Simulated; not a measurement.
Born–Oppenheimer molecular dynamics of C$_{3}$H$_{12}$BN (17 atoms, charge 0, multiplicity 1). It starts at the highest image of a converged band. Of that band: The profile has 2 maxima (images 3, 5) with wells between them (image 4): this band takes more than one step, which may be the mechanism or a detour left from its start path. Neighbouring images differ by up to 2.4 eV, so the band resolves the path poorly. A vibrational analysis at the climbing image gives one clearly imaginary mode, 1671i cm⁻¹: a first-order saddle point.

All numbers below come from RKS BHLYP/6-31G.

- ensemble: NVE (velocity Verlet)
- time step: 0.5 fs
- steps asked: 200
- starting velocities drawn for: 300 K
- seed: 6433

First frame:

```xyz
17
Properties=species:S:1:pos:R:3
B -0.795 -0.454 0.694
N -0.031 0.356 -0.423
C -0.204 -0.077 -1.804
C 0.079 1.799 -0.255
H -1.463 -1.344 0.280
H -1.221 0.215 1.577
H 0.654 -0.451 0.427
C 0.719 -1.319 1.464
H -0.130 -1.157 -1.861
H -1.179 0.216 -2.199
H 0.567 0.356 -2.437
H 0.857 2.199 -0.902
H -0.859 2.305 -0.492
H 0.333 2.029 0.774
H 0.018 -1.790 2.147
H 1.231 -2.121 0.937
H 1.426 -0.762 2.074
```

(1) What does the run give?

(2) What happens to the structure?

(3) How do temperature and energy run in time?

Answers

(1) All steps were run.

| Item | Value |
| --- | --- |
| steps done | 200 |
| time covered | 100 fs |
| mean temperature over the second half | 697 K |
| spread of the potential energy over the second half | 19.5 meV per atom |
| mean potential energy of the second half above the start | -45.4 meV per atom |

The conserved energy stayed within 0.88 meV per atom of its start (net change -0.54 meV per atom), so the integration is sound. The system heated up, since it started high on the potential surface and ran downhill. A run of 0.1 ps of so small a system gives no equilibrium averages. The orbitals stay closed-shell, which can raise the energy where a bond breaks towards radicals; this wasn't checked here. Limits of this set-up: no polarisation functions.

(2) The step under study would form B1–C8, N2–H7 and break B1–N2, H7–C8. These pairs go: B1–C8 1.91 → 1.54 Å, N2–H7 1.36 → 1.01 Å, B1–N2 1.58 → 2.02 Å, H7–C8 1.35 → 3.11 Å. In the last frame they stand as after the step (other bonds may differ from the relaxed reactants and products). These pairs come and go: their bonding changes 6 times, last at 89 of 100 fs, so the outcome isn't settled. It ends as C2H7N + CH5B. Pairs count as bonded within 1.25 times the sum of covalent radii (0.12 Å more for H–H). Another seed would give other details.

(3) 
| time (fs) | T (K) | potential energy less start (eV) | conserved less start (meV/atom) |
| --- | --- | --- | --- |
| 0.0 | 300 | 0.000 | 0.00 |
| 5.0 | 152 | 0.288 | 0.09 |
| 10.0 | 399 | -0.191 | 0.11 |
| 15.0 | 963 | -1.293 | -0.43 |
| 20.0 | 648 | -0.673 | 0.11 |
| 25.0 | 711 | -0.807 | -0.57 |
| 30.0 | 571 | -0.522 | 0.21 |
| 35.0 | 769 | -0.919 | -0.53 |
| 40.0 | 614 | -0.607 | 0.12 |
| 45.0 | 810 | -0.999 | -0.67 |
| 50.0 | 816 | -1.001 | 0.00 |
| 55.0 | 1012 | -1.389 | -0.56 |
| 60.0 | 851 | -1.070 | -0.06 |
| 65.0 | 780 | -0.939 | -0.48 |
| 70.0 | 676 | -0.731 | -0.07 |
| 75.0 | 889 | -1.152 | -0.54 |
| 80.0 | 589 | -0.564 | -0.17 |
| 85.0 | 799 | -0.973 | -0.36 |
| 90.0 | 932 | -1.233 | -0.42 |
| 95.0 | 731 | -0.839 | -0.16 |
| 100.0 | 684 | -0.753 | -0.54 |

Time of the run: 9.6 min on 1 thread of Intel(R) Xeon(R) 6975P-C (Granite Rapids), on a shared host, peak memory 0.18 GiB.
